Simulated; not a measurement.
Saddle point of C4H12Cl3GaSi, closed shell (CH₃Cl₂Ga ([CH3][Ga]([Cl])[Cl]) + C₃H₉ClSi (C[Si](C)(C)Cl) → GaCl₃ ([Cl][Ga]([Cl])[Cl]) + C₄H₁₂Si (C[Si](C)(C)C); bonds formed: C2–Si5; dative contacts that become bonds: Ga1–Cl6; bonds broken: Ga1–C2, Si5–Cl6), PBE0-D4/def2-TZVP structure:

Ga1  (0.217, -1.490, 1.889)
C2  (-1.164, -0.012, 1.631)
Cl3  (-0.003, -3.107, 0.427)
Cl4  (0.138, -2.204, 3.923)
Si5  (0.237, 0.319, -0.607)
Cl6  (2.121, -0.369, 1.497)
C7  (0.570, 2.118, -0.324)
C8  (-1.417, -0.081, -1.342)
C9  (1.546, -0.584, -1.551)
H10  (-1.065, 0.977, 1.181)
H11  (-1.192, 0.212, 2.705)
H12  (-2.112, -0.449, 1.323)
H13  (0.941, 2.520, -1.274)
H14  (1.342, 2.267, 0.430)
H15  (-0.324, 2.676, -0.044)
H16  (-2.236, 0.510, -0.934)
H17  (-1.334, 0.128, -2.415)
H18  (-1.640, -1.143, -1.228)
H19  (1.312, -0.441, -2.614)
H20  (1.524, -1.652, -1.338)
H21  (2.540, -0.196, -1.333)
(Å)

Energies are electronic, without zero-point energy. Barriers and step energies count from the start structure reached by relaxing down the imaginary mode; all methods use the PBE0-D4 structures, on which another method's saddle can fall below an end. Computed with an electronic-structure code (basis: def2-TZVPP, with def2-QZVPP for the basis limit); correlated methods freeze the cores. Filled d shells of the heavier atoms are correlated. The def2 sets are not built for correlating such inner shells, so the correlated values are less sure here. B3LYP uses VWN-RPA correlation. Extrapolation: Hartree–Fock as exp(−7.88 √X), correlation as X^−2.97.

```tsv
method	barrier (kJ/mol)	step energy (kJ/mol)
SPW92	?	36.0
PBE-D4	156.3	35.8
BLYP-D4	161.4	42.9
r2SCAN-D4	164.5	29.6
B97M-V	171.4	32.4
PBE0-D4	165.4	32.4
B3LYP-D4	?	40.0
r2SCAN0-D4	?	28.6
BHLYP-D4	179.6	37.9
CAM-B3LYP-D4	178.7	37.6
wB97X-V	175.6	33.8
wB97M-V	165.5	34.6
B2PLYP	181.8	30.1
PBE-QIDH	173.5	26.4
RPA on PBE	170.4	28.6
HF	213.7	19.2
MP2	171.3	31.8
CCSD	180.8	26.8
CCSD(T)	172.4	27.9
```

Fill in the withheld barriers. (To be estimated.)

Computed: r2SCAN0-D4 170.4; SPW92 145.4; B3LYP-D4 170.6 kJ/mol. Each is the energy of the saddle less that of the start structure, by the same method.

For comparison, the barrier by CCSD(T) at an estimated basis limit (MP2 extrapolated from triple and quadruple zeta, plus CCSD(T) − MP2 in triple zeta) is 172.4 kJ/mol.

T1 diagnostic: at most 0.011.

Ligand swaps between two centres remove the fluorinated layer in thermal atomic layer etching, and scramble precursors in the gas phase.

Labels in which every atom is bracketed show which atoms are joined, not bond orders.

For scale, one of the runs: CCSD(T)/def2-TZVPP, 508 basis functions, launched by `dft run in.yaml --threads 11 --pin off --events-out ev --progress --plain --max-ram 120832MiB --backend cuda --devices 0, --max-vram 75GiB`. Time: 42 s of wall clock on 11 CPU threads of an AMD EPYC 7R13 and one NVIDIA H100; the host was shared. Peak host memory: 1.3 GiB.
